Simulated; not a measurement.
`S[CH2][GaH2]` + HI → `[GaH2][I]` + CH₃SH at 500 K and 1 bar (ligand exchange at a Ga–C bond).

Program: an electronic-structure code. Geometries: PBE0-D4/def2-TZVP. ΔE: electronic, gas phase. CCSD(T)/CBS adds triple-zeta CCSD(T) − MP2 to the extrapolated MP2 energy (def2 sets, frozen cores). This one scheme is used for every species. Elements past krypton have def2 core potentials. For Ga, I outer-core shells are correlated without core-valence functions, which leaves a few kJ/mol of doubt a bond. Scalar relativity is left out up to krypton. One conformer a species, not always the lowest. Close contacts that the SMILES don't draw, and that count in the energies: Ga···S 2.62 Å in `S[CH2][GaH2]`.

```
       species  CCSD(T)/CBS energy (Eh)  H − E (kJ/mol)  S (J/(mol·K))
`S[CH2][GaH2]`              -2362.75499           167.7          362.8
            HI               -298.03592            28.6          221.6
   `[GaH2][I]`              -2222.61527            60.6          314.2
         CH₃SH               -438.22835           145.1          283.7
```

H − E and S are ideal-gas, rigid-rotor, harmonic terms from PBE0-D4/def2-TZVP, for one conformer and one mirror image of each species. 1 Eh = 2625.50 kJ/mol, R = 8.31446 J/(mol·K).

Task: By hand: ΔE, ΔH, ΔS and ΔG.

Result: ΔE = (-2222.61527) + (-438.22835) − (-2362.75499) − (-298.03592) = -0.05271 Eh = -138.4 kJ/mol. Δ(H − E) = 60.6 + 145.1 − 167.7 − 28.6 = 9.4, so ΔH = -129.0 kJ/mol. ΔS = 314.2 + 283.7 − 362.8 − 221.6 = 13.5 J/(mol·K). ΔG = -129.0 − 500 × (13.5)/1000 = -135.8 kJ/mol.

Task: By hand: the equilibrium constant, and the temperature at which ΔG would vanish if ΔH and ΔS stayed fixed.

Result: log₁₀ K = −ΔG/(RT ln 10) = 14.2. ΔH and −TΔS have one sign here, so there is no such temperature.

The number of gas molecules stays the same, so ΔS is small and ΔH decides. A doubt of 5 kJ/mol in ΔE shifts log₁₀ K by 0.5 here. Other conformers and mirror images would add mixing entropy, several J/(mol·K) or more a flexible species. These are equilibria of isolated gas molecules and say nothing of rates. Largest T1 diagnostic: 0.013 (customary marks: 0.02 for closed shells, 0.045 for open ones).

Wall times of runs on species here (2 to 8 atoms): PBE0-D4/def2-TZVP relaxation (4 runs), 2 to 24 s each; PBE0-D4/def2-TZVP vibrational analysis (4 runs), 3.6 to 93 s each. They ran on 2 to 4 threads of Arm Neoverse V2 or Intel Xeon 6975P-C (where recorded). Some hosts were shared, and the program was a development build.
